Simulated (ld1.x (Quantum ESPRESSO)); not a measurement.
Plane-wave convergence, RRKJ potential for americium (Am)

```json
{"Element": "americium", "Generator": "ld1.x (Quantum ESPRESSO) 7.5", "Type": "norm-conserving RRKJ (Kleinman–Bylander form)", "Functional": "LDA (PZ)", "Relativity": "scalar-relativistic", "Frozen core": "[Xe] 4f14 5d10 5f6", "Valence charge": "11", "Reference configuration": "6s2 6p6 6d1 7s0.5 7p0 (charge +1.5)", "Partial waves": "6p (bound): rc 2.50 bohr; 6d (bound): rc 3.40 bohr; 6f channel at -0.1 Ry: rc 2.65 bohr; 6s (bound): rc 2.20 bohr", "Local potential": "the s channel", "Core correction": "none"}
```

Occupied shells without a wave of their own: 7s. They enter only through the test configuration that unscreens the potential.

The pseudo-atom Hamiltonian at the reference potential is diagonalised in spherical Bessel functions j_l(qr) that vanish at 20 bohr, with q² up to the cutoff. All-electron valence levels (Ry): 6p -2.6071, 7p -0.5895, 6d -0.8350, 6s -4.7253, 7s -0.9518.

How do the lowest levels (Ry) of each channel move with the cutoff, and are there ghosts?

| cutoff (Ry) | p #1 | p #2 | d #1 | d #2 | f #1 | f #2 | s #1 | s #2 | s #3 | Σ f·Δε (mRy) |
| --- | --- | --- | --- | --- | --- | --- | --- | --- | --- | --- |
| 8 | -2.5871 | -0.5929 | -0.8272 | -0.2678 | -2.4783 | -0.1725 | -4.6393 | -1.1109 | -0.3937 | 310.3 |
| 12 | -2.6038 | -0.6052 | -0.8349 | -0.2698 | -2.7813 | -0.1731 | -4.6864 | -1.1203 | -0.3999 | 103.6 |
| 15 | -2.6047 | -0.6060 | -0.8350 | -0.2699 | -6.8297 | -0.1773 | -4.7074 | -1.1209 | -0.4000 | 55.8 |
| 21 | -2.6068 | -0.6061 | -0.8350 | -0.2699 | -21.1170 | -0.1865 | -4.7210 | -1.1277 | -0.4016 | 12.4 |
| 25 | -2.6071 | -0.6063 | -0.8350 | -0.2699 | -27.6265 | -0.1892 | -4.7211 | -1.1295 | -0.4023 | 9.7 |
| 35 | -2.6071 | -0.6065 | -0.8350 | -0.2699 | -29.3012 | -0.1896 | -4.7244 | -1.1303 | -0.4027 | 2.4 |
| 40 | -2.6071 | -0.6065 | -0.8350 | -0.2699 | -29.3034 | -0.1896 | -4.7252 | -1.1305 | -0.4027 | 0.7 |
| 50 | -2.6072 | -0.6065 | -0.8350 | -0.2699 | -29.3138 | -0.1896 | -4.7252 | -1.1309 | -0.4029 | 0.3 |
| 400 | -2.6072 | -0.6065 | -0.8350 | -0.2699 | -29.3566 | -0.1896 | -4.7253 | -1.1310 | -0.4029 | 0.0 |

Result: ghost state, extra bound levels that the all-electron valence spectrum of the same l lacks: f at -399.4 eV (a true bound ghost makes a file unfit for plane-wave use); 10 mRy is reached at 25 Ry and 1 mRy at 40 Ry.

Note: ghost state, extra bound levels that the all-electron valence spectrum of the same l lacks: f at -399.4 eV. A true bound ghost makes a file unfit for plane-wave use. The potential misses its own reference levels by up to 2.4 eV, so it is not fit for use. Its largest configuration-test error is +3340 meV.

Time and hardware: the calculation behind this needed 2.8 s of wall time on one thread (processor not recorded).
